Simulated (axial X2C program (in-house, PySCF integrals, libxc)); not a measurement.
# Excited states of McBr by EOM-EE-CCSD

Computed with an axial X2C code built on PySCF integrals: two-component X2C with atomic mean-field Coulomb and Gaunt terms, Gaussian nuclei, basis Mc dyall-acv3z, Br dyall-acv3z with contracted cores.

R = 2.898 Å (near the PBE0 minimum at charge 0 of the determinant lowest at the starting distance; the state shown can have its own minimum elsewhere).

Hartree–Fock spinors of McBr (one of each Kramers pair; a window near the gap, which can cut inner shells):

| ω | occupied | ε (eV) | character |
| --- | --- | --- | --- |
| 1/2 | yes | -25.18 | 54% Br s, 26% Mc d, 14% Mc s |
| 1/2 | yes | -23.26 | 74% Mc s, 16% Br s, 4% Br p |
| 1/2 | yes | -12.93 | 85% Mc p, 12% Br p |
| 1/2 | yes | -9.64 | 89% Br p, 6% Mc p, 2% Mc d |
| 3/2 | yes | -9.02 | 92% Br p, 3% Mc f, 3% Mc p |
| 1/2 | yes | -8.73 | 76% Br p, 16% Mc p, 3% Mc d |
| 1/2 | no | -0.06 | 54% Mc p, 40% Mc s, 3% Mc d |
| 3/2 | no | -0.05 | 87% Mc p, 7% Mc d, 3% Br p |
| 1/2 | no | 0.54 | 87% Mc p, 6% Mc d, 5% Mc s |
| 1/2 | no | 1.06 | 42% Mc s, 34% Mc p, 20% Mc d |
| 3/2 | no | 1.09 | 97% Mc p |
| 1/2 | no | 1.40 | 80% Mc p, 7% Mc d, 6% Br p |

Vertical excitation energies from the closed-shell determinant state of McBr:

```json
{"Ω": "1", "excitation (eV)": "3.371", "cm⁻¹": "27186", "hole of the leading pair": "48% Br pσ, 23% Mc pπ, 20% Br pπ", "particle of the leading pair": "88% Mc pπ", "weight of the pair (for Ω = 0 its time-reversed partner can hold as much again)": "0.93", "singles weight": "0.93"}
{"Ω": "2", "excitation (eV)": "3.500", "cm⁻¹": "28227", "hole of the leading pair": "50% Br pσ, 23% Br pπ, 18% Mc pπ", "particle of the leading pair": "88% Mc pπ", "weight of the pair (for Ω = 0 its time-reversed partner can hold as much again)": "0.93", "singles weight": "0.93"}
{"Ω": "0⁻", "excitation (eV)": "3.899", "cm⁻¹": "31451", "hole of the leading pair": "92% Br pπ", "particle of the leading pair": "87% Mc pπ, 6% Br dπ", "weight of the pair (for Ω = 0 its time-reversed partner can hold as much again)": "0.37", "singles weight": "0.93"}
{"Ω": "3", "excitation (eV)": "3.925", "cm⁻¹": "31659", "hole of the leading pair": "92% Br pπ", "particle of the leading pair": "87% Mc pπ, 6% Br dπ", "weight of the pair (for Ω = 0 its time-reversed partner can hold as much again)": "0.92", "singles weight": "0.92"}
```

This point took 36 s on 1 thread of Arm Neoverse V1, with other jobs on the host.

Reference electrons by ω block (each with its −ω partner): 1/2: 42, 3/2: 22, 5/2: 9, 7/2: 2. 12 electrons of McBr correlated (inner shells frozen), 88 natural virtual spinors (a truncated set); levels can be off by some tenths of an eV. Roots sought by Ω: (0: 5, 1: 4, 2: 3, 3: 1); rows need 60 % singles weight and stop where some Ω has no more roots. Missing are any skipped roots, higher Ω and states of a further excitation; these come out far too high here and may in truth be low or lowest. T1 of the reference 0.013 (Lee–Taylor). Number of frozen shells: Mc 6 s, 5 p, 4 d, 2 f; Br 3 s, 2 p, 1 d.
